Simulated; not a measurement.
A set of 12 reactions (group exchange), with CCSD(T)/CBS values in kJ/mol:

| reaction | ΔE |
| --- | --- |
| `CN[SiH2]N` + `OC(F)(Cl)Cl` → `CN[SiH](N)O` + `FC(Cl)Cl` | -168.2 |
| `BCC#C` + `CBCC` → `BCCBC` + `C#CC` | 2.5 |
| `B[SiH2]OCC` + `CC(C)Cl` → `CCO[SiH2]Cl` + `BC(C)C` | -177.1 |
| `[SeH][SnH2][SeH]` + `C[SiH3]` → `[SiH3]C[SeH]` + `[SeH][SnH3]` | 135.9 |
| `O[SiH](O)[AlH2]` + `O=C[Te][SiH3]` → `O=C[Te][SiH2][AlH2]` + `O[SiH2]O` | -60.4 |
| `C[SiH2][Al]([CH3])[OH]` + `C[SeH]` → `CC[SeH]` + `C[SiH2][AlH][OH]` | 41.4 |
| `BBBr` + `COCF` → `BBCOC` + `FBr` | 291.2 |
| `B[SiH](C)S` + `C[SiH3]` → `B[SiH](S)[SiH2]C` + CH₄ | -12.2 |
| `CCOB(F)Cl` + CH₄ → `CCOB(C)F` + HCl | 75.5 |
| `B[SiH2]OCC` + `C[SiH2]F` → `B[SiH2][SiH](C)F` + `CCO` | 83.0 |
| `N=C=C[SiH2][GeH3]` + `N=CF` → `N=[C](F)[GeH3]` + `N=C=C[SiH3]` | 35.7 |
| `C=C[SiH](C)O` + `O[SiH](Cl)CF` → `C=C[Si@H](O)[Si@@H](O)Cl` + `CCF` | 28.5 |

Calculated with an electronic-structure code (gas phase, PBE0-D4/def2-TZVP geometries, no zero-point term in ΔE). CCSD(T)/CBS adds triple-zeta CCSD(T) − MP2 to the extrapolated MP2 energy (def2 sets, frozen cores). This one scheme is used for every species. Functionals use def2-TZVPP. B3LYP here is the variant with VWN-RPA as its local correlation; programs differ in this. def2 core potentials past Kr. For Br, Ge, Se, Sn, Te outer-core shells are correlated without core-valence functions, which leaves a few kJ/mol of doubt a bond. Scalar relativity is left out up to krypton. Each species was taken in one conformer, which may not be the lowest. Close contacts that the SMILES don't draw, and that count in the energies: Al···Te 2.86 Å in `O=C[Te][SiH2][AlH2]`.

Give the mean, mean absolute and largest difference (level minus CCSD(T)/CBS, kJ/mol) for: r2SCAN-D4, ωB97X-V, ωB97M-V, PBE, r2SCAN, PBE0, B3LYP, HF/def2-TZVPP, MP2/def2-TZVPP, SCS-MP2/def2-TZVPP, MP2/def2-QZVPP, SCS-MP2/def2-QZVPP, HF/CBS(def2), CCSD/CBS(def2). (Estimate.)

Computed: 
```
             level  mean  mean absolute  largest
         r2SCAN-D4   0.3            4.4     12.9
           ωB97X-V   0.4            4.4     10.8
           ωB97M-V   0.3            4.7    -12.1
               PBE  -2.3           10.4    -27.2
            r2SCAN   0.7            4.2     13.2
              PBE0  -0.4            6.1    -18.4
             B3LYP   1.6            4.9     18.3
     HF/def2-TZVPP   7.9           10.7     27.3
    MP2/def2-TZVPP   1.2            4.9     14.3
SCS-MP2/def2-TZVPP   1.4            4.8     13.2
    MP2/def2-QZVPP   1.2            4.7     11.0
SCS-MP2/def2-QZVPP   1.3            4.4     13.4
      HF/CBS(def2)   7.6           10.9     29.5
    CCSD/CBS(def2)   1.0            2.1      4.9
```

The largest T1 diagnostic in the set is 0.016, for `O=C[Te][SiH3]` (customary mark 0.02).

CCSD(T)/CBS is a level of theory with its own doubt, and the functionals carry their triple-zeta basis error, so these figures describe this set and don't rank the functionals.

Wall-clock times of runs on species here (2 to 15 atoms): PBE0-D4/def2-TZVPP single point (45 runs), 0.2 to 8.5 s each on 2 to 4 threads, plus one NVIDIA H100 GPU for 2 of the runs; r2SCAN-D4/def2-TZVPP single point (45 runs), 0.6 to 13 s each on 2 to 4 threads, plus one NVIDIA H100 GPU for 2 of the runs; B97M-V/def2-TZVPP single point (37 runs), 0.7 to 23 s each on 2 to 4 threads; wB97M-V/def2-TZVPP single point (45 runs), 0.8 to 31 s each on 2 to 4 threads, plus one NVIDIA H100 GPU for 2 of the runs; PBE0-D4/def2-TZVP relaxation (45 runs), 0.65 s to 1.9 min each on 2 to 4 threads, plus one NVIDIA H100 GPU for 2 of the runs; PBE0-D4/def2-TZVP vibrational analysis (37 runs), 1.5 s to 5.8 min each on 2 to 4 threads. They ran on various AMD EPYC, Arm Neoverse and Intel Xeon processors (where recorded). Some hosts and some GPUs were shared, and the program was a development build.
